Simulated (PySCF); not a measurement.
## What settings do to a single point of Pb(NH2)2

The sound run of Pb(NH2)2 (singlet) uses PySCF 2.14.0, RKS PBE, Pb def2-SVP with ECP60, N def2-SVP, H def2-SVP; non-relativistic Hamiltonian with scalar-relativistic core potentials where named; density fitting; no spin-orbit coupling, grid (50, 194), threshold 1e-8 Eh and 55 cycles, at the relaxed geometry:

```xyz
7

Pb    1.3007    0.5086   -0.0715
N    -0.0027   -0.0393    1.5807
H     0.1413    0.3635    2.5126
H    -0.9982   -0.2534    1.4526
N    -0.1461   -0.0876   -1.5819
H     0.1596   -0.3072   -2.5360
H    -0.9822   -0.6385   -1.3565
```

There Pb1 has a Mulliken charge of 0.46 e and the dipole about the centre of mass is 0.08 D. Each run below changes one thing and starts from free metal ions and neutral atoms unless it says otherwise; with 55 cycles, smearing, a level shift and second-order steps follow where DIIS fails, and their cycles count. Energy shifts count from the sound run.

| change | outcome | cycles | energy shift (eV) | largest force component (eV/Å) | charge on Pb1 (e) | dipole about the centre of mass (D) |
| --- | --- | --- | --- | --- | --- | --- |
| all coordinates × 1.12 | converged | 13 | 1.65 | 3.32 | 0.49 | 1.35 |
| grid (30, 86) | converged | 12 | 0.0207 | 0.07 | 0.46 | 0.09 |

Problem. How does the run with this change end: start from the bare core Hamiltonian, limit 63 cycles?

Solution. outcome converged, cycles 13, energy shift (eV) 0.0000, largest force component (eV/Å) 0.01, charge on Pb1 (e) 0.46, dipole about the centre of mass (D) 0.08.

Forces carry noise of the integration grid, about 0.01 to 0.03 eV/Å.

Timing: 5 timed runs behind this (inputs of 7 atoms) needed 2.1 to 83 s of wall time each (median 3.1 s), on 2 threads of Arm Neoverse V1. The hosts were shared with other jobs, which can slow a run.
